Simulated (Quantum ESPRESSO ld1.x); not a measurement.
Input file for ld1.x (Quantum ESPRESSO 7.5):

```
 &input
    zed=19.0,
    iswitch=1,
    rel=2,
    dft='RXC-VWN',
    config='[Ne] 3s2',
    rel_dist='energy',
    verbosity='high',
    lsmall=.true.,
    prefix='ld1',
    max_out_wfc=37,
    file_charge='ld1.rho',
 /
```

It prints (banner and zero overlaps left out):

```
     Program LD1 v.7.5 starts

     --------------------------- All-electron run ----------------------------

     dirac relativistic calculation

     atomic number is 19.00
     dft =RXC-VWN   lsd =0 sic =0 latt =0  beta=0.20 tr2=1.0E-14
     Exchange-correlation= RXC-VWN
                           (   3   2   0   0   0   0   0)
     mesh =1945 r(mesh) = 100.23937 a.u. xmin = -8.00 dx = 0.00800
     1 Ry =  13.60569312 eV, c = 137.03599908

     n l j   nl                  e(Ry)          e(Ha)          e(eV)
     Spin orbit split results
     1 0 0.5 1S 1( 2.00)    -268.209304258    -134.104652129  -3649.1734865
     2 0 0.5 2S 1( 2.00)     -35.853856429     -17.926928215   -487.8165679
     2 1 0.5 2P 1( 2.00)     -30.795931804     -15.397965902   -418.9999976
     2 1 1.5 2P 1( 4.00)     -30.579414332     -15.289707166   -416.0541273
     3 0 0.5 3S 1( 2.00)     -10.720420253      -5.360210127   -145.8587481
     Averaged results
     1 0     1S 1( 2.00)    -268.209304258    -134.104652129  -3649.1734865
     2 0     2S 1( 2.00)     -35.853856429     -17.926928215   -487.8165679
     2 1     2P 1( 6.00)     -30.651586823     -15.325793411   -417.0360840
     3 0     3S 1( 2.00)     -10.720420253      -5.360210127   -145.8587481

     final scf error:  8.4E-15 reached in  16 iterations

     Etot =   -1167.903617 Ry,    -583.951808 Ha,  -15890.138205 eV

     Ekin =    1174.441574 Ry,     587.220787 Ha,   15979.091642 eV
     Encl =   -2658.966623 Ry,   -1329.483311 Ha,  -36177.083896 eV
     Eh   =     371.850396 Ry,     185.925198 Ha,    5059.282382 eV
     Exc  =     -55.228964 Ry,     -27.614482 Ha,    -751.428333 eV

     normalization and overlap integrals

     s(1S/1S) =  1.000000  <r> =   0.0813  <r2> =    0.0089  r(max) =   0.0531
     LC norm =  0.99543186 + SC norm =  0.00456814 =  1.00000000
     s(2S/2S) =  1.000000  <r> =   0.3859  <r2> =    0.1763  r(max) =   0.3184
     LC norm =  0.99923712 + SC norm =  0.00076288 =  1.00000000
     s(2P/2P) =  1.000000  <r> =   0.3453  <r2> =    0.1475  r(max) =   0.2586
     LC norm =  0.99925440 + SC norm =  0.00074560 =  1.00000000
     s(2P/2P) =  1.000000  <r> =   0.3477  <r2> =    0.1494  r(max) =   0.2607
     LC norm =  0.99926045 + SC norm =  0.00073955 =  1.00000000
     s(3S/3S) =  1.000000  <r> =   1.0836  <r2> =    1.3355  r(max) =   0.9916
     LC norm =  0.99980136 + SC norm =  0.00019864 =  1.00000000

     LC charge = 11.98449127 + SC charge =  0.01550873 = 12.00000000

     ------------------------ End of All-electron run ------------------------
```

Run on one thread of a shared host, so times are rough (Intel(R) Xeon(R) Processor @ 2.60GHz): 0.23 s of CPU time, 1.4 s wall, 16 iterations on 1945 mesh points.
